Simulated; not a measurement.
Pa, configuration [Rn] 5f2 6d3 (not the ground configuration).

Method: scalar-relativistic Kohn-Sham, r2SCAN, spin-polarised, spherical densities, finite nucleus; open shells are filled with parallel spins first (spin-orbit coupling, left out, can overturn this in heavy ions); meta-GGA in the generalised Kohn-Sham scheme; Fermi nuclear charge, rms radius 5.6995 fm; computed with a radial shooting solver on a logarithmic mesh with Libxc functionals.

Energy parts (eV):
total: -739979.51
kinetic: 865371.71
electron-nucleus: -1868969.37
Hartree: 276220.40
exchange-correlation: -12602.25

Orbitals (lengths in bohr, moments of r in powers of bohr):
| orbital | occ. | eigenvalue (eV) | <r> | <r^2> | <1/r> |
|---|---|---|---|---|---|
| 1s up | 1 | -113015.5 | 0.01388 | 0.0002702 | 120.2 |
| 1s down | 1 | -113015.5 | 0.01388 | 0.0002702 | 120.2 |
| 2s up | 1 | -21077.96 | 0.05826 | 0.004040 | 28.35 |
| 2s down | 1 | -21077.91 | 0.05826 | 0.004040 | 28.35 |
| 2p up | 3 | -17583.38 | 0.05413 | 0.003592 | 23.82 |
| 2p down | 3 | -17583.35 | 0.05413 | 0.003592 | 23.82 |
| 3s up | 1 | -5314.578 | 0.1502 | 0.02584 | 10.47 |
| 3s down | 1 | -5314.372 | 0.1502 | 0.02584 | 10.47 |
| 3p up | 3 | -4338.028 | 0.1542 | 0.02761 | 9.190 |
| 3p down | 3 | -4337.813 | 0.1542 | 0.02761 | 9.191 |
| 3d up | 5 | -3472.041 | 0.1403 | 0.02300 | 8.528 |
| 3d down | 5 | -3471.860 | 0.1403 | 0.02300 | 8.528 |
| 4s up | 1 | -1351.183 | 0.3258 | 0.1197 | 4.558 |
| 4s down | 1 | -1351.058 | 0.3259 | 0.1197 | 4.558 |
| 4p up | 3 | -1030.811 | 0.3502 | 0.1392 | 4.027 |
| 4p down | 3 | -1030.723 | 0.3502 | 0.1392 | 4.027 |
| 4d up | 5 | -701.0283 | 0.3640 | 0.1525 | 3.635 |
| 4d down | 5 | -700.9207 | 0.3641 | 0.1525 | 3.635 |
| 4f up | 7 | -350.2997 | 0.3624 | 0.1540 | 3.285 |
| 4f down | 7 | -350.0974 | 0.3623 | 0.1539 | 3.285 |
| 5s up | 1 | -297.2620 | 0.6844 | 0.5231 | 2.033 |
| 5s down | 1 | -296.5398 | 0.6836 | 0.5220 | 2.036 |
| 5p up | 3 | -199.3202 | 0.7691 | 0.6634 | 1.760 |
| 5p down | 3 | -198.3269 | 0.7680 | 0.6617 | 1.763 |
| 5d up | 5 | -93.5471 | 0.9072 | 0.9353 | 1.456 |
| 5d down | 5 | -92.2595 | 0.9055 | 0.9320 | 1.459 |
| 5f up | 2 | -0.9213 | 1.711 | 3.985 | 0.8273 |
| 6s up | 1 | -45.2828 | 1.525 | 2.603 | 0.8627 |
| 6s down | 1 | -43.7513 | 1.521 | 2.588 | 0.8650 |
| 6p up | 3 | -22.0495 | 1.889 | 4.025 | 0.6827 |
| 6p down | 3 | -20.1775 | 1.865 | 3.918 | 0.6915 |
| 6d up | 3 | -1.9124 | 3.473 | 14.63 | 0.3775 |

The highest occupied level is 5f up at -0.921 eV. The density falls to 0.001 e/bohr^3 at r = 5.09 bohr. Spin moment in Bohr magnetons: 5.

Timing: the calculation behind this needed 0.33 s on one thread (processor not recorded).
